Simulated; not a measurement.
Values are calculated unless marked as measured or tabulated.
Ho16+, 51 electrons, occupied as [Kr] 4d10 4f5 (the NIST ground configuration). Code: a radial shooting solver on a logarithmic mesh with Libxc functionals. Model: Dirac Kohn-Sham, BLYP, spin-unpolarised, spherical densities, finite nucleus; open shells fill j = l - 1/2 first; Fermi nuclear charge, rms radius 5.2022 fm.

X-ray form factor f0, the Fourier transform of the density (f0(0) = 51):

sin(theta)/lambda (1/angstrom),f0 (electrons)
0.05,50.829
0.1,50.320
0.15,49.492
0.2,48.372
0.25,46.995
0.3,45.405
0.4,41.768
0.5,37.834
0.6,33.933
0.8,27.117
1,22.190
1.25,18.333
1.5,15.944
2,12.433

Timing: the run behind this took 0.12 s on one thread (processor not recorded).
